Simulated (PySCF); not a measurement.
C$_{5}$H$_{7}$O, doublet, at a GFN2-xTB geometry.

The PySCF input:
```python
from pyscf import gto, scf, mp

mol = gto.M(
    atom='''
O     0.86621014    1.85237695    0.41932361
C     0.38773803    0.78407659    0.14767026
C     1.13031082   -0.53613109    0.11823589
C     0.10007293   -1.55394979   -0.15458499
C    -1.26070984   -0.97661338   -0.25052557
C    -1.05781867    0.53986589   -0.23544941
H     1.66128402   -0.68928119    1.06737361
H     1.91559679   -0.49273990   -0.64885048
H     0.29771513   -2.60671782   -0.19899775
H    -1.88455267   -1.29697329    0.59621214
H    -1.78395604   -1.31528364   -1.15171294
H    -1.21184967    0.97718791   -1.22415264
H    -1.72147821    1.06130286    0.45346232
''',
    basis='6-31g',
    spin=1,
    verbose=5,
)

mf = scf.UHF(mol)
mf = mf.density_fit(auxbasis='def2-universal-jkfit')
mf.kernel()

pt = mp.MP2(mf)
pt.kernel()
print('E(MP2) = %.10f' % pt.e_tot)
mf.analyze()
```

Problem. What does this run give for the SCF-reference HOMO energy, total energy, SCF-reference <S^2>, MP2 correlation energy, SCF-reference dipole moment?

Solution. 
| Quantity | Value |
|---|---|
| SCF-reference HOMO energy | -9.22 eV |
| total energy | -7310.8832 eV |
| SCF-reference <S^2> | 0.766 |
| MP2 correlation energy | -0.5492 Eh |
| SCF-reference dipole moment | 3.53 D |

These values belong to the state on which the SCF converged, which isn't shown to be the lowest.
